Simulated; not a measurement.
An input meant for Rb2F2 (charge 0, singlet; with a point charge).

```yaml
crystal:
  periodic: [false, false, false]
  atoms:
    - {symbol: Rb, position_ang: [0.716844, 1.752347, -0.120229]}
    - {symbol: Rb, position_ang: [-0.715843, -1.752802, 0.119566]}
    - {symbol: F, position_ang: [0.839008, -0.245388, 1.425857]}
    - {symbol: F, position_ang: [-0.840010, 0.245843, -1.425183]}
basis:
  gaussian: {orbitals: def2-mTZVPP, point_charges: [{charge: -1.00, position_ang: [3.913, 0.324, -0.065]}]}
total_charge: -2
hamiltonian: {xc: {name: HSE06}}
scf: {omitted_lower_state_checks: [starts]}
output: {forces: true}
```

```sh
$ dft run in.yaml --threads 4 --pin off --events-out ev --progress --plain --max-ram 3916MiB
```

Output, abridged:

```
Functional definition: HSE06
974 factors; their error is unknown
201 factors; integrals over basis functions are off by at most 1.4e-5 eV
mean field evaluation 1: about -5989.8023 eV, gradient 2.2e2 eV
mean field evaluation 2: about -5621.6193 eV, gradient 7.8e2 eV
mean field evaluation 4: about -6487.3319 eV, gradient 3.9e2 eV
mean field evaluation 8: about -6614.6062 eV, gradient 2.6e2 eV
mean field evaluation 16: about -6740.9803 eV, gradient 2.2e-1 eV
mean field evaluation 32: about -6740.9721 eV, gradient 6.8e-4 eV
a density is far from that of the atoms, so the factors are made again for it
1143 factors; integrals over basis functions are off by at most 6.5e-4 eV
226 factors; integrals over basis functions are off by at most 1.4e-5 eV
mean field -6740.97208643 eV, -247.7261549814 hartree, gradient 1.4e-6 eV, S^2 0.000000; 0 other end points of the search recorded, 0 dependent functions left out
reference -6740.97212377 eV, -247.7261563535 hartree; 19, 19 occupied and 95, 95 virtual orbitals, 1143 factors
Total energy: -6740.97212377 eV, -247.7261563535 hartree
Atom 0 at     0.716844     1.752347    -0.120229 Å, force     0.828563    -0.341162     0.102967 eV/Å
Atom 1 at    -0.715843    -1.752802     0.119566 Å, force     0.359029     0.215271     0.048650 eV/Å
Atom 2 at     0.839008    -0.245388     1.425857 Å, force    -0.744727    -0.176833     0.343247 eV/Å
Atom 3 at    -0.840010     0.245843    -1.425183 Å, force    -0.431690    -0.054299    -0.232870 eV/Å
Dipole moment:     2.618758     1.039851    -0.615510 e Å
Checks for a lower state left out: starts
```

In this input the charge is far from what the species holds (-2 typed, 0 meant). Self-consistency was reached. The result belongs to that input, not to the species as meant.

In the def2 sets Rb takes a core potential; there is no spin–orbit coupling. HSE06 is defined as in plane-wave codes, on full-range PBE exchange. A multiply charged anion in the gas phase is held together partly by the finite basis. The highest occupied level of an anion often lies above zero with these methods, and sets without diffuse functions describe the outer electron poorly.

The calculation behind this (4 atoms in its input) took 14 s of wall time on 4 threads of Arm Neoverse V2. The host was shared, and the program was a development build.
